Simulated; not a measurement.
Species: Bh3.5+. Configuration: [Rn] 5f14 6d(up 3.25, down 0.25) (fractional occupations, a model configuration). Calculated with a radial shooting solver on a logarithmic mesh with Libxc functionals: scalar-relativistic Kohn-Sham, LDA (Slater exchange, Perdew-Wang correlation), spin-polarised, spherical densities, point nucleus.

Normalised radial functions P(r) = r R(r), r in bohr:

| r | 6p up | 6p down | 6d up |
|---|---|---|---|
| 0.0009942 | 0.0046 | 0.0046 | 0.0000 |
| 0.001337 | 0.0072 | 0.0073 | 0.0000 |
| 0.001812 | 0.0114 | 0.0115 | 0.0001 |
| 0.002455 | 0.0180 | 0.0182 | 0.0002 |
| 0.003301 | 0.0278 | 0.0281 | 0.0005 |
| 0.004474 | 0.0430 | 0.0434 | 0.0010 |
| 0.006015 | 0.0644 | 0.0651 | 0.0021 |
| 0.008151 | 0.0947 | 0.0957 | 0.0045 |
| 0.01096 | 0.1321 | 0.1335 | 0.0092 |
| 0.01485 | 0.1739 | 0.1757 | 0.0188 |
| 0.01997 | 0.2052 | 0.2073 | 0.0361 |
| 0.02706 | 0.2032 | 0.2053 | 0.0663 |
| 0.03668 | 0.1347 | 0.1361 | 0.1112 |
| 0.04931 | -0.0112 | -0.0113 | 0.1623 |
| 0.06683 | -0.1973 | -0.1994 | 0.1954 |
| 0.08986 | -0.2844 | -0.2873 | 0.1620 |
| 0.1218 | -0.1279 | -0.1292 | 0.0220 |
| 0.1637 | 0.2147 | 0.2170 | -0.1730 |
| 0.2219 | 0.3880 | 0.3920 | -0.2645 |
| 0.2983 | 0.0609 | 0.0613 | -0.0916 |
| 0.4043 | -0.4737 | -0.4788 | 0.2544 |
| 0.548 | -0.4416 | -0.4452 | 0.3911 |
| 0.7367 | 0.2611 | 0.2657 | 0.0983 |
| 0.9984 | 0.9350 | 0.9437 | -0.4258 |
| 1.342 | 0.9973 | 0.9977 | -0.7837 |
| 1.819 | 0.6120 | 0.6040 | -0.8058 |
| 2.446 | 0.2317 | 0.2263 | -0.5605 |
| 3.315 | 0.0469 | 0.0460 | -0.2517 |
| 4.457 | 0.0047 | 0.0047 | -0.0684 |
| 6.04 | 0.0002 | 0.0002 | -0.0089 |

6p up: eigenvalue -79.413 eV, 4 radial nodes at r = 0.0484, 0.137, 0.308, 0.670 bohr, <r> = 1.32 bohr, 90 % of the charge inside 1.88 bohr. 6p down: eigenvalue -77.978 eV, 4 radial nodes at r = 0.0484, 0.137, 0.308, 0.670 bohr, <r> = 1.31 bohr, 90 % of the charge inside 1.87 bohr. 6d up: eigenvalue -37.631 eV, 3 radial nodes at r = 0.126, 0.324, 0.782 bohr, <r> = 1.85 bohr, 90 % of the charge inside 2.72 bohr.

Time and hardware: the calculation behind this took 0.44 s of wall time on one thread (processor not recorded).
